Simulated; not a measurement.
Reactions of CH6AlNO (`[CH3][Al]([NH2])[OH]`).

Program: an electronic-structure code. Geometries: PBE0-D4/def2-TZVP. ΔE: electronic, gas phase. CBS: MP2 limit from def2 TZ/QZ plus the TZ coupled-cluster correction, frozen cores. This one scheme is used for every species. Functionals use def2-TZVPP. Elements past krypton have def2 core potentials. For Cd, Ga outer-core shells are correlated without core-valence functions, which leaves a few kJ/mol of doubt a bond. Scalar relativity is left out up to krypton. One conformer a species, not always the lowest.

```json
{"reaction": "`[CH3][Al]([NH2])[OH]` + `O[Si]S` → `[CH3][Al]([OH])[SH]` + `N[Si]O`", "PBE0-D4 (eV)": "-0.37"}
{"reaction": "`[CH3][Al]([NH2])[OH]` + `B[SiH](B)F` → `[BH2][Al]([CH3])[NH2]` + `B[SiH](O)F`", "PBE0-D4 (eV)": "0.53"}
{"reaction": "`[CH3][Al]([NH2])[OH]` + `[AlH2][NH][AlH2]` → `C[N]([AlH2])[AlH2]` + `[NH2][AlH][OH]`", "PBE0-D4 (eV)": "1.02"}
{"reaction": "`[CH3][Al]([NH2])[OH]` + `CC(=O)C=O` → `[CH3][Al]([NH2])[CH]=O` + `CC(=O)O`", "PBE0-D4 (eV)": "1.10"}
{"reaction": "`[CH3][Al]([NH2])[OH]` + H–F → `[NH2][Al]([OH])[F]` + CH₄", "PBE0-D4 (eV)": "-1.84"}
{"reaction": "`[CH3][Al]([NH2])[OH]` + `N=[C](N)[GaH2]` → `[CH3][Al]([OH])[C](=N)N` + `[NH2][GaH2]`", "PBE0-D4 (eV)": "0.22"}
{"reaction": "`[CH3][Al]([NH2])[OH]` + `F[SiH2][SiH]1C[SiH2]1` → `[CH3][Al]([OH])[SiH2]F` + `N[SiH]1C[SiH2]1`", "PBE0-D4 (eV)": "0.65"}
{"reaction": "`[CH3][Al]([NH2])[OH]` + H–F → `[CH3][Al]([OH])[F]` + NH₃", "PBE0-D4 (eV)": "-1.04"}
{"reaction": "`[CH3][Al]([NH2])[OH]` + `[OH][Al]([F])[Cl]` → `C[O][Al]([F])[Cl]` + `[NH2][AlH][OH]`", "PBE0-D4 (eV)": "1.05"}
{"reaction": "`[CH3][Al]([NH2])[OH]` + `[CH3][Cd][SH]` → `[CH3][Al]([CH3])[NH2]` + `[OH][Cd][SH]`", "PBE0-D4 (eV)": "1.19"}
```

(1) Give the CCSD(T)/CBS values in the same order. (Best estimate.)

Largest T1 diagnostic: 0.015, for `[OH][Cd][SH]`.

Results:

(1) The program gave: -0.37, 0.50, 1.05, 1.27, -1.91, 0.24, 0.71, -1.05, 1.09, 1.21 eV.

Wall-clock times of runs on species here (2 to 13 atoms): PBE0-D4/def2-TZVPP single point (29 runs), 0.15 to 19 s each on 2 to 4 threads; PBE0-D4/def2-TZVP relaxation (29 runs), 0.76 s to 2.3 min each on 2 to 4 threads; CCSD(T)/def2-TZVPP single point (29 runs), 0.25 s to 17 min each on 2 to 4 threads, plus one NVIDIA H100 GPU for one of the runs; PBE0-D4/def2-TZVP vibrational analysis (27 runs), 1.2 s to 7 min each on 2 to 4 threads. They ran on various AMD EPYC, Arm Neoverse and Intel Xeon processors (where recorded). Some hosts and some GPUs were shared, and the program was a development build.
